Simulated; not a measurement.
Isolated molecules relaxed with PBE0-D4/def2-TZVP; ΔE leaves out vibrations. CCSD(T)/CBS adds triple-zeta CCSD(T) − MP2 to the extrapolated MP2 energy (def2 sets, frozen cores). DFT in def2-TZVPP. B3LYP here is the variant with VWN-RPA as its local correlation; programs differ in this. Each species was taken in one conformer, which may not be the lowest.

`O[Si](F)([SiH3])S` + `O[CH2][AlH][Cl]` → `[SiH3]O[CH2][AlH][Cl]` + `O[SiH](F)S`  (cleavage of the Si–Si bond)

`O[Si](F)([SiH3])S`:

Cartesian coordinates in Å:
```
O -0.337 -1.891 -0.600
Si -0.553 -0.420 0.069
F -1.986 0.184 -0.310
Si 1.105 1.001 -0.750
S -0.535 -0.660 2.191
H -0.863 -2.624 -0.273
H 0.926 2.339 -0.128
H 2.436 0.459 -0.371
H 1.018 1.129 -2.228
H -1.210 0.483 2.403
```

`O[CH2][AlH][Cl]`:

Cartesian coordinates in Å:
```
O 0.955 -0.896 1.071
C -0.149 -0.029 0.859
Al -0.510 0.435 -1.013
Cl 1.007 -0.217 -2.325
H 1.503 -0.914 0.282
H -0.023 0.898 1.442
H -1.044 -0.505 1.285
H -1.739 1.229 -1.600
```

`[SiH3]O[CH2][AlH][Cl]`:

```xyz
11

Si    1.327    0.797   -0.381
O     0.666    0.655    1.099
C    -0.720    0.225    1.081
Al   -0.877   -1.231   -0.277
Cl   -2.335   -1.043   -1.792
H     0.915    2.003   -1.139
H     0.741   -0.378   -1.178
H     2.796    0.651   -0.325
H    -0.951   -0.126    2.090
H    -1.369    1.087    0.889
H    -0.194   -2.640   -0.067
```

`O[SiH](F)S`:

Cartesian coordinates in Å:
```
O 0.580 0.715 1.387
Si -0.248 0.357 0.036
F -1.580 -0.463 0.345
S 0.965 -0.858 -1.213
H 1.031 0.006 1.849
H -0.658 1.639 -0.556
H -0.090 -1.395 -1.848
```

Question: Is it downhill or uphill in electronic energy at CCSD(T)/CBS, and by how much? (Best estimate.)

Answer: The calculation gave: Downhill: ΔE = -102.9 kJ/mol.

Question: What do these levels give: PBE-D4, r2SCAN-D4, PBE0-D4, B3LYP-D4, B2PLYP, PBE, r2SCAN, HF/def2-TZVPP, CCSD/def2-TZVPP, HF/def2-QZVPP, HF/CBS(def2), CCSD/CBS(def2)? (Estimate.)

Answer: Computed: PBE-D4 -78.3, r2SCAN-D4 -98.9, PBE0-D4 -86.1, B3LYP-D4 -95.5, B2PLYP -103.0, PBE -77.7, r2SCAN -98.7, HF/def2-TZVPP -113.5, CCSD/def2-TZVPP -105.6, HF/def2-QZVPP -115.4, HF/CBS(def2) -115.7, CCSD/CBS(def2) -103.7 kJ/mol.

Largest T1 diagnostic among the species: 0.013.

From PBE to PBE0 (25 % exact exchange), in def2-TZVPP and without D4, ΔE moves by −8.0 kJ/mol.

Wall times of runs on species here (7 to 11 atoms): PBE-D4/def2-TZVPP single point (4 runs), 2.3 to 2.5 s each on 2 to 4 threads; PBE0-D4/def2-TZVPP single point (4 runs), 2.7 to 3.3 s each on 2 to 4 threads; r2SCAN-D4/def2-TZVPP single point (4 runs), 3.9 to 4.9 s each on 2 to 4 threads; MP2/def2-QZVPP single point (4 runs), 15 to 20 s each on 2 to 4 threads; PBE0-D4/def2-TZVP vibrational analysis (2 runs), 82 to 94 s each on 2 threads; CCSD(T)/def2-TZVPP single point (4 runs), 38 s to 2.3 min each on 2 to 4 threads. They ran on Arm Neoverse V2 or Intel Xeon at 2.6 GHz. The hosts were shared, so the times are rough. The program was a development build.
